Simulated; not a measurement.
Input:

```yaml
crystal:
  periodic: [false, false, false]
  atoms:
    - { symbol: Ge, position_ang: [0.0, 0.0, 0.0] }
    - { symbol: Ge, position_ang: [0.0, 0.0, 2.75] }
    - { symbol: H, position_ang: [-1.3958, -0.4318, 3.2674] }
    - { symbol: H, position_ang: [1.0719, -0.9929, 3.2674] }
    - { symbol: H, position_ang: [0.324, 1.4247, 3.2674] }
    - { symbol: F, position_ang: [1.5842, 0.0, -0.5594] }
    - { symbol: F, position_ang: [-0.7913, 1.3709, -0.5594] }
    - { symbol: F, position_ang: [-0.7913, -1.3709, -0.5594] }
    - { symbol: O, position_ang: [-1.9644, 0.0, 0.6527] }
    - { symbol: H, position_ang: [-2.5095, -0.6297, 0.0813] }
    - { symbol: H, position_ang: [-1.4713, 0.0, 1.8309] }
basis:
  gaussian: { orbitals: def2-SVP }
hamiltonian:
  xc: pbe
relax:
  f_tol: 0.15
  max_steps: 25
  restrain:
    - { distance: [0, 8], at: 2.97, k: 30.0 }
    - { distance: [10, 1], at: 2.75, k: 30.0 }
    - { distance: [0, 1], at: 2.4, k: 30.0 }
    - { distance: [10, 8], at: 1.01, k: 30.0 }
```

Command:

```bash
$ dft run input.yaml --threads 4 --pin off --max-ram 5120MiB --backend cpu --events-out ev --progress --plain --runs-dir out
```

Hardware: 4 threads of Arm Neoverse V2, with other jobs on the host.

Q: Roughly how long does this run take, and how much memory?

A: 30 s, with a peak of 0.23 GiB, for 15 ionic steps.
